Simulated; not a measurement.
Consider the formal exchange of groups at a Te–C bond: `C#CC[TeH]` + `CC(O)[SeH]` → `CC([SeH])[TeH]` + `C#CCO`.

Calculated with an electronic-structure code (gas phase, PBE0-D4/def2-TZVP geometries, no zero-point term in ΔE). CCSD(T)/CBS adds triple-zeta CCSD(T) − MP2 to the extrapolated MP2 energy (def2 sets, frozen cores). This one scheme is used for every species. Functionals use def2-TZVPP. def2 core potentials past Kr. For Se, Te outer-core shells are correlated without core-valence functions, which leaves a few kJ/mol of doubt a bond. Scalar relativity is left out up to krypton. One conformer a species, not always the lowest.

```json
{"level": "PBE-D4", "ΔE (kJ/mol)": "12.7"}
{"level": "ωB97M-V", "ΔE (kJ/mol)": "12.2"}
{"level": "PBE0", "ΔE (kJ/mol)": "14.5"}
{"level": "MP2/def2-QZVPP", "ΔE (kJ/mol)": "5.3"}
```

What does CCSD(T)/CBS give? (An estimate is asked.)

The calculation gave: +8.1 kJ/mol. The listed levels differ from it by 4.6, 4.1, 6.4, -2.8 kJ/mol.

Largest T1 diagnostic among the species: 0.012.

In def2-TZVPP, CCSD(T) changes the Hartree–Fock value by −6.3 kJ/mol (the triples alone add −1.2 kJ/mol) and MP2 changes it by −9.6 kJ/mol. The D4 term adds −3.8 kJ/mol with B3LYP and −2.0 kJ/mol with PBE0; it sums over pairs of atoms, weighted by their polarisabilities, and B3LYP, whose exchange is more repulsive, gets the larger term.

B3LYP here is the variant with VWN-RPA as its local correlation; programs differ in this.

CCSD(T)/CBS has its own doubt, a few kJ/mol and more with outer-core shells, so smaller differences from it don't rank the levels.

Wall-clock times of runs on species here (8 to 10 atoms): PBE-D4/def2-TZVPP single point (4 runs), 1.1 to 4.2 s each; B97M-V/def2-TZVPP single point (3 runs), 3.3 to 14 s each; MP2/def2-QZVPP single point (3 runs), 16 to 32 s each; PBE0-D4/def2-TZVP vibrational analysis (3 runs), 42 s to 4.3 min each. They ran on 2 to 4 threads of various AMD EPYC and Arm Neoverse processors. The hosts were shared, so the times are rough. The program was a development build.
